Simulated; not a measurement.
Hg79+, configuration 1s0.5 2s0.5 (fractional occupations, a model configuration). Calculated with a radial shooting solver on a logarithmic mesh with Libxc functionals: scalar-relativistic Kohn-Sham, SCAN, spin-polarised, spherical densities, finite nucleus; open shells are filled with parallel spins first (spin-orbit coupling, left out, can overturn this in heavy ions); meta-GGA in the generalised Kohn-Sham scheme; Fermi nuclear charge, rms radius 5.4648 fm.

Radial electron density D(r) = 4 pi r^2 rho(r):

```
   r/bohr * D(r) (the largest magnitude, 26, reaches the edge; | marks zero)
 0.001598 |          *
 0.001745 |            *
 0.001921 |              *
 0.002114 |               *
 0.002309 |                 *
 0.002541 |                    *
 0.002797 |                      *
 0.003055 |                         *
 0.003362 |                           *
 0.003701 |                              *
 0.004042 |                                 *
 0.004449 |                                    *
 0.004897 |                                        *
 0.005348 |                                          *
 0.005886 |                                             *
 0.006479 |                                                *
 0.007075 |                                                  *
 0.007788 |                                                    *
 0.008573 |                                                     *
 0.009362 |                                                      *
  0.01031 |                                                      *
  0.01134 |                                                     *
  0.01239 |                                                   *
  0.01363 |                                                *
  0.01501 |                                            *
  0.01639 |                                        *
  0.01804 |                                    *
  0.01986 |                               *
  0.02169 |                          *
  0.02387 |                      *
  0.02628 |                   *
  0.02869 |                *
  0.03158 |               *
  0.03477 |              *
  0.03796 |              *
  0.04179 |               *
    0.046 |                *
  0.05023 |                 *
  0.05529 |                 *
  0.06086 |                 *
  0.06646 |               *
  0.07316 |             *
  0.08053 |           *
  0.08794 |        *
   0.0968 |     *
   0.1066 |   *
   0.1164 |  *
   0.1281 |*
    0.141 |*
    0.154 *
   0.1695 *
   0.1865 *
   0.2037 *
   0.2242 *
```

D(r) has 2 maxima, at r = 0.00959, 0.0544 bohr, and minima at 0.0350 bohr, inside which lie 0.52 electrons.

Run time: the run behind this took 0.1 s of wall time on one thread of AMD EPYC 7R43. The host was shared with other jobs.
